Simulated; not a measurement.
Program: an electronic-structure code.

Input file:

```yaml
crystal:
  periodic: [false, false, false]
  atoms:
    - { symbol: W, position_ang: [0.028856, -0.154531, -0.10752] }
    - { symbol: F, position_ang: [-0.260868, 0.040034, 1.769027] }
    - { symbol: H, position_ang: [1.446537, -0.468378, -0.954496] }
    - { symbol: Cl, position_ang: [1.256445, 1.768175, 0.239907] }
    - { symbol: Cl, position_ang: [-2.141853, -0.964235, -0.309416] }
    - { symbol: Cl, position_ang: [0.735398, -2.291092, 0.372939] }
    - { symbol: Cl, position_ang: [-0.315426, 0.627193, -2.259875] }
    - { symbol: Br, position_ang: [-2.612211, 2.557761, 1.76978] }
    - { symbol: H, position_ang: [-1.786876, 1.503373, 2.299754] }
basis:
  gaussian: { orbitals: def2-SVP }
hamiltonian:
  xc: pbe
neb:
  order_check: false
  images: 1
  f_tol: 0.05
  max_iterations: 8
  climbing: true
  final_atoms:
    - { symbol: W, position_ang: [-0.30422528, 0.29602805, -0.25208944] }
    - { symbol: F, position_ang: [-0.85439092, -0.47830784, 2.25299705] }
    - { symbol: H, position_ang: [0.8003638, 0.53448409, 0.99321473] }
    - { symbol: Cl, position_ang: [1.31285204, 1.94675384, -0.78323135] }
    - { symbol: Cl, position_ang: [-2.43709289, -0.62491206, -0.29468971] }
    - { symbol: Cl, position_ang: [0.74210863, -1.71059342, 0.01979451] }
    - { symbol: Cl, position_ang: [-0.25442136, 0.0867623, -2.5610987] }
    - { symbol: Br, position_ang: [-1.38378877, 2.20290099, 1.02974228] }
  initial_path: idpp
```

Run as:

```bash
$ dft run input.yaml --threads 4 --pin off --max-ram 5120MiB --backend cpu --events-out ev --progress --plain --runs-dir out
```

Task: What happens when this is run?

Result: The input was rejected before any iteration.

```
Error: invalid value for `neb.final_atoms`: lists 8 atoms but crystal.atoms has 9 — the final endpoint must contain the same atoms in the same order
```

The PBE/def2-SVP path search behind this (9 atoms in its input) lasted 0.02 s of wall time on 4 threads of Arm Neoverse V1. The host was shared, so the time is rough. The program was a development build.
